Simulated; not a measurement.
Ca4+, 16 electrons, occupied as [Ne] 3s1.5 3p4.5 (fractional occupations, a model configuration). Method: scalar-relativistic Kohn-Sham, Wu-Cohen GGA, spin-polarised, spherical densities, point nucleus; open shells are filled with parallel spins first; computed with a radial shooting solver on a logarithmic mesh with Libxc functionals.

Normalised radial functions P(r) = r R(r), r in bohr:

```
   r/bohr * 2p down (the largest magnitude, 1.69, reaches the edge; | marks zero)
 0.008042 |*
  0.01014 |*
  0.01279 |*
  0.01613 | *
   0.0205 |  *
  0.02586 |   *
  0.03261 |     *
  0.04113 |        *
  0.05186 |            *
  0.06541 |                  *
  0.08315 |                         *
   0.1049 |                                *
   0.1322 |                                         *
   0.1668 |                                                *
   0.2103 |                                                     *
   0.2652 |                                                      *
   0.3372 |                                                 *
   0.4252 |                                        *
   0.5363 |                            *
   0.6763 |                *
   0.8529 |       *
    1.084 |  *
    1.367 |*
    1.724 *
    2.175 *
    2.743 *
    3.459 *
```

2p down: eigenvalue -392.54 eV, 0 radial nodes, <r> = 0.327 bohr, 90 % of the charge inside 0.539 bohr.

Time and hardware: the calculation behind this took 0.1 s (wall time) on one thread (processor not recorded).
